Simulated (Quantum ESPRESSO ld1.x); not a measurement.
Ac2+, configuration [Rn] 7s1 (the NIST ground configuration). Calculated with ld1.x of Quantum ESPRESSO 7.5: non-relativistic Kohn-Sham, LDA (Slater exchange, Perdew-Zunger correlation), spin-polarised, spherical densities, point nucleus; open shells are filled with parallel spins first; relativity is left out, which matters for an element this heavy.

Radial electron density D(r) = 4 pi r^2 rho(r):

r (bohr)  D(r) (e/bohr)  spin D(r)
0.001245          7.922   0.000206
0.001715          13.82   0.000358
0.002361          23.36   0.000601
0.003226          37.40   0.000949
0.004442          57.20    0.00141
0.006117          80.81    0.00188
0.008424          102.8    0.00209
0.01151           114.6    0.00169
0.01585           112.5   0.000563
0.02183           106.7  -0.000339
0.02982           119.3   0.000946
0.04106           151.8    0.00433
0.05655           163.2    0.00408
0.07788           142.4  -0.000367
0.1064            147.6    0.00476
0.1465            154.0    0.00873
0.2018            108.6  -0.000334
0.2756            108.7     0.0163
0.3796            101.6    0.00480
0.5228            46.91     0.0192
0.7199            33.96     0.0288
0.9835            22.80    0.00600
1.354             9.978     0.0989
1.865             6.415     0.0102
2.548             2.672     0.0958
3.509            0.7263      0.368
4.832            0.2501      0.236
6.655           0.03634     0.0362
9.092          0.001175    0.00117

D(r) has 4 maxima, at r = 0.0128, 0.0522, 0.132, 0.318 bohr, and minima at 0.0218, 0.0871, 0.233 bohr, inside which lie 1.92, 11.39, 30.82 electrons.

Time and hardware: the run behind this took 1.6 s on one thread (processor not recorded).
